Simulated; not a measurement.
# Cost against result

Saddle point of CH₉FOSi, closed shell (CH₆Si ([CH3][SiH3]) + H₂O + HF → CH₆OSi ([CH3][SiH2][OH]) + HF + H₂; bonds formed: Si1–O7, H2–H8, H6–F9; bonds broken: Si1–H2, H6–O7, H8–F9), PBE0-D4/def2-TZVP structure:

Si1  (-0.468, -0.244, -0.482)
H2  (0.176, -0.731, 1.055)
H3  (-1.101, 0.541, -1.619)
H4  (-1.499, -1.296, -0.277)
C5  (1.176, -0.722, -1.228)
H6  (-0.592, 1.225, 1.510)
O7  (-0.623, 1.328, 0.467)
H8  (-0.029, -0.225, 1.934)
F9  (-0.336, 0.560, 2.671)
H10  (1.878, 0.109, -1.106)
H11  (1.607, -1.597, -0.739)
H12  (1.067, -0.908, -2.299)
H13  (-1.256, 1.959, 0.112)
(Å)

Barriers are electronic and count from the start structure reached by relaxing down the imaginary mode.

Basis: as named in each row; cores frozen in the correlated methods. B3LYP uses VWN-RPA correlation. Extrapolation: Hartree–Fock as exp(−7.88 √X), correlation as X^−2.97.

Times are rough, for one single point on 8 threads of a shared host (Arm Neoverse V1).

The estimate by CCSD(T) at an estimated basis limit (MP2 extrapolated from triple and quadruple zeta, plus CCSD(T) − MP2 in triple zeta) is 1.342 eV.

```json
{"method": "HF", "basis": "STO-3G", "time (s)": "under 1", "barrier (eV)": "2.261", "method less estimate": "0.919"}
{"method": "PBE-D4", "basis": "STO-3G", "time (s)": "under 1", "barrier (eV)": "-0.562", "method less estimate": "-1.904"}
{"method": "SPW92", "basis": "def2-SVP", "time (s)": "under 1", "barrier (eV)": "0.225", "method less estimate": "-1.117"}
{"method": "B3LYP-D4", "basis": "6-31G", "time (s)": "under 1", "barrier (eV)": "0.993", "method less estimate": "-0.349"}
{"method": "PBE-D4", "basis": "def2-SVP", "time (s)": "under 1", "barrier (eV)": "0.796", "method less estimate": "-0.546"}
{"method": "PBE0-D4", "basis": "def2-SVP", "time (s)": "under 1", "barrier (eV)": "1.025", "method less estimate": "-0.318"}
{"method": "SPW92", "basis": "def2-TZVPP", "time (s)": "under 1", "barrier (eV)": "0.385", "method less estimate": "-0.957"}
{"method": "PBE-D4", "basis": "def2-TZVPP", "time (s)": "1", "barrier (eV)": "0.929", "method less estimate": "-0.413"}
{"method": "BLYP-D4", "basis": "def2-TZVPP", "time (s)": "1", "barrier (eV)": "1.105", "method less estimate": "-0.238"}
{"method": "B3LYP-D4", "basis": "def2-TZVPP", "time (s)": "2", "barrier (eV)": "1.217", "method less estimate": "-0.126"}
{"method": "BHLYP-D4", "basis": "def2-TZVPP", "time (s)": "2", "barrier (eV)": "1.411", "method less estimate": "0.069"}
{"method": "PBE0-D4", "basis": "def2-TZVPP", "time (s)": "2", "barrier (eV)": "1.103", "method less estimate": "-0.239"}
{"method": "CAM-B3LYP-D4", "basis": "def2-TZVPP", "time (s)": "2", "barrier (eV)": "1.191", "method less estimate": "-0.151"}
{"method": "wB97M-V", "basis": "def2-SVP", "time (s)": "2", "barrier (eV)": "1.106", "method less estimate": "-0.236"}
{"method": "r2SCAN-D4", "basis": "def2-TZVPP", "time (s)": "2", "barrier (eV)": "0.982", "method less estimate": "-0.360"}
{"method": "r2SCAN0-D4", "basis": "def2-TZVPP", "time (s)": "3", "barrier (eV)": "1.125", "method less estimate": "-0.217"}
{"method": "CCSD(T)", "basis": "def2-SVP", "time (s)": "3", "barrier (eV)": "1.481", "method less estimate": "0.139"}
{"method": "B2PLYP", "basis": "def2-TZVPP", "time (s)": "3", "barrier (eV)": "1.288", "method less estimate": "-0.054"}
{"method": "PBE-QIDH", "basis": "def2-TZVPP", "time (s)": "3", "barrier (eV)": "1.227", "method less estimate": "-0.115"}
{"method": "RPA on PBE", "basis": "def2-TZVPP", "time (s)": "3", "barrier (eV)": "1.364", "method less estimate": "0.021"}
{"method": "wB97X-V", "basis": "def2-TZVPP", "time (s)": "4", "barrier (eV)": "1.257", "method less estimate": "-0.085"}
{"method": "wB97M-V", "basis": "def2-TZVPP", "time (s)": "5", "barrier (eV)": "1.229", "method less estimate": "-0.113"}
{"method": "B97M-V", "basis": "def2-TZVPP", "time (s)": "5", "barrier (eV)": "1.149", "method less estimate": "-0.193"}
{"method": "MP2", "basis": "def2-QZVPP", "time (s)": "14", "barrier (eV)": "1.268", "method less estimate": "-0.074"}
{"method": "CCSD(T)", "basis": "def2-TZVPP", "time (s)": "100", "barrier (eV)": "1.356", "method less estimate": "0.013"}
```

All methods are single points on the PBE0-D4 structures; a negative value means that the method puts the saddle structure below the start.

No T1 diagnostic of these runs exceeds 0.012.

Labels in which every atom is bracketed show which atoms are joined, not bond orders.
